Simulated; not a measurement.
C12H10O4Zr⁻, that is ZrCp2(ox) with one electron more. Total charge -1; doublet. Geometry PBE-D4/def2-SVP, that of the neutral singlet; atoms count from 1.

```xyz
27

Zr    0.0357    0.0222   -0.0276
C    -0.5521   -0.8218    2.2942
C     0.1554    0.4027    2.4711
C     1.5039    0.1992    2.0394
C     1.6231   -1.1400    1.5832
C     0.3482   -1.7722    1.7235
H    -1.6040   -1.0017    2.5475
H    -0.2550    1.3366    2.8781
H     2.2952    0.9587    2.0289
H     2.5236   -1.5972    1.1550
H     0.1132   -2.8134    1.4652
C    -2.1965   -1.0683   -0.5200
C    -1.4987   -1.0131   -1.7611
C    -1.3506    0.3584   -2.1249
C    -1.9615    1.1520   -1.1129
C    -2.4791    0.2748   -0.1143
H    -2.4760   -1.9798    0.0233
H    -1.1163   -1.8712   -2.3290
H    -0.8281    0.7357   -3.0129
H    -1.9921    2.2489   -1.0896
H    -3.0182    0.5773    0.7927
O     0.9379    1.8158   -0.4197
C     1.9915    1.8853   -1.2522
O     2.5900    2.8855   -1.5642
C     2.3735    0.4499   -1.8014
O     3.3044    0.2609   -2.5457
O     1.5326   -0.4854   -1.3265
```

In the def2 sets Zr takes a core potential; there is no spin–orbit coupling. Single mean-field runs in def2-TZVP are fitted with def2-universal-jkfit. The highest occupied level of the charge -1 doublet lies above zero (up to 0.19 eV). By energy differences its removal costs 1.24 eV (vertical, to the charge 0 singlet, at PBE0-D4/def2-TZVP); self-interaction error and the lack of diffuse functions both raise the level.

(1) Estimate the Mulliken populations from the PBE0/def2-TZVP orbitals of the program.

(2) Where does the spin sit?

(3) And the Mayer bond orders between bonded heavy atoms (over 0.3)?

## Answers

(1) 
```
atom  charge (e)  spin (α − β)  d electrons
 Zr1        0.86          0.86         2.40
  C2       -0.20          0.02            –
  C3       -0.23          0.08            –
  C4       -0.19         -0.01            –
  C5       -0.16         -0.03            –
  C6       -0.23          0.04            –
  H7        0.11          0.00            –
  H8        0.11          0.00            –
  H9        0.12          0.00            –
 H10        0.13          0.00            –
 H11        0.10          0.00            –
 C12       -0.19         -0.02            –
 C13       -0.18          0.05            –
 C14       -0.19          0.03            –
 C15       -0.15          0.01            –
 C16       -0.22         -0.01            –
 H17        0.11          0.00            –
 H18        0.12          0.00            –
 H19        0.12          0.00            –
 H20        0.12          0.00            –
 H21        0.10          0.00            –
 O22       -0.44         -0.01            –
 C23        0.26          0.01            –
 O24       -0.35          0.00            –
 C25        0.26          0.01            –
 O26       -0.35          0.00            –
 O27       -0.44         -0.01            –
```
Mulliken values and Mayer orders depend strongly on the basis.

(2) Summed by element: Zr 0.86, C 0.18, H -0.01, O -0.03, of 1 unpaired in all. Largest on single atoms: Zr1 0.86, C3 0.08, C13 0.05.

(3) Zr1–C3 0.33 (2.53 Å); Zr1–O22 0.74 (2.05 Å); Zr1–O27 0.74 (2.05 Å); C2–C3 1.25 (1.43 Å); C2–C6 1.24 (1.43 Å); C3–C4 1.29 (1.43 Å); C4–C5 1.37 (1.42 Å); C5–C6 1.32 (1.43 Å); C12–C13 1.31 (1.42 Å); C12–C16 1.27 (1.43 Å); C13–C14 1.28 (1.43 Å); C14–C15 1.30 (1.42 Å); C15–C16 1.33 (1.43 Å); O22–C23 1.25 (1.34 Å); C23–O24 2.06 (1.21 Å); C23–C25 0.86 (1.58 Å); C25–O26 2.06 (1.21 Å); C25–O27 1.25 (1.34 Å).
